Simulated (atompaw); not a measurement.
# LDA (PW92) PAW (atompaw) dataset for protactinium (Pa), scalar-relativistic all-electron reference.

```json
{"Element": "Pa", "Generator": "atompaw 4.2.0.5", "Type": "PAW", "Functional": "LDA (PW92)", "Relativity": "scalar-relativistic", "Frozen core": "[Xe] 4f14 5d10", "Valence charge": "13", "Reference configuration": "5f2 6s2 6p6 6d1.5 7s1.5 7p0", "Partial waves": "6s (bound): rc 2.45 bohr; 7s (bound): rc 2.45 bohr; 6p (bound): rc 2.55 bohr; 7p (bound, empty): rc 3.00 bohr; 6d (bound): rc 3.00 bohr; 6d channel at 3 Ry: rc 3.00 bohr; 5f (bound): rc 1.60 bohr; 5f channel at 1.3 Ry: rc 1.60 bohr", "Local potential": "troulliermartins scheme with l = 4 at 0 Ry, radius 2.55 bohr", "Core correction": "smooth core density matched at 2.35 bohr", "Augmentation charge": "sinc compensation charge, radius 2.90 bohr; PAW radius 3.00 bohr; waves and projectors: custom rrkj gramschmidtortho"}
```

All-electron outer shells of the reference configuration (LDA (PW92), scalar-relativistic, ld1.x):

```
shell  level (eV)  outermost node (bohr)  outermost maximum (bohr)
   5p     -196.46                   0.41                      0.71
   5d      -92.72                   0.43                      0.82
   6s      -45.47                   0.80                      1.39
   6p      -22.13                   0.91                      1.65
   7s       -4.16                   1.79                      3.54
   6d       -2.27                   1.10                      2.49
   5f       -2.10                   0.45                      1.11
   7p       -1.18                   2.27                      5.09
```

Q: Does this generation succeed?

A: No. atompaw 4.2.0.5 stopped with "atompaw: The overlap operator has at least one negative eigenvalue!": the overlap operator built from these waves and projectors is not positive definite.

The atompaw run behind this lasted 15 s of wall time on one thread (processor not recorded).
